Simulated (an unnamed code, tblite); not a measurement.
Cost and result up the ladder for cyclo-(Cl2GeNMe)2 (C2H6Cl4Ge2N2) (16 atoms). Charge 0, multiplicity 1. Geometry: PBE-D4/def2-SVP.

```csv
atom,x (Å),y (Å),z (Å)
Ge1,0.6573,-0.4509,1.0711
Cl2,2.4272,0.4439,1.9436
Cl3,0.1884,-2.1736,2.2954
N4,0.7763,-0.6900,-0.7637
C5,1.9552,-0.9280,-1.5803
Ge6,-0.6504,0.4524,-1.0748
Cl7,-2.4279,-0.3679,-1.9988
Cl8,-0.1219,2.2027,-2.2374
N9,-0.8081,0.6276,0.7565
C10,-1.9618,0.9269,1.5854
H11,2.6601,-0.0669,-1.6118
H12,2.5099,-1.8112,-1.2016
H13,1.6555,-1.1627,-2.6224
H14,-2.9011,0.8361,0.9996
H15,-2.0394,0.2081,2.4288
H16,-1.9193,1.9534,2.0104
```

The unnamed code on 2 threads of AMD EPYC 7R13 on a shared host and a share (18 GiB) of an NVIDIA H100 80GB HBM3; xTB runs through tblite. Times are rough, summed over both states, and most runs start from the orbitals of an earlier one. ωB97M-V/def2-TZVP serves as the yardstick here, not as an exact answer. The other state is a doublet.

The xTB rows come from tblite. Single mean-field runs in def2-TZVP are fitted with def2-universal-jkfit.

Raw xTB energies of ions are shifted by several eV.

| level | functions | vertical IE (eV) | difference from ωB97M-V/def2-TZVP (eV) |
| --- | --- | --- | --- |
| GFN2-xTB | 76 | 13.19 | 3.88 |
| ωB97M-V/def2-TZVP (with forces) | 404 | 9.31 | 0.00 |
| PBE0-D4/def2-TZVP | 404 | 9.02 | -0.29 |
| GFN1-xTB | 82 | 12.70 | 3.39 |
| PBE-D4/def2-TZVP (with forces) | 404 | 8.63 | -0.68 |

Problem. Estimate how long each takes.

Solution. PBE-D4/def2-TZVP (with forces) 6.3 s; PBE0-D4/def2-TZVP 7.9 s; ωB97M-V/def2-TZVP (with forces) 18 s. On shared hardware such times vary by a factor of up to 3.

Time and hardware: wB97M-V/def2-TZVP single point in the unnamed code (2 runs), 7.5 to 10 s each on one NVIDIA H100 GPU, with 2 threads. The machines and some GPUs were shared, so the times are rough. The unnamed code was a development build.
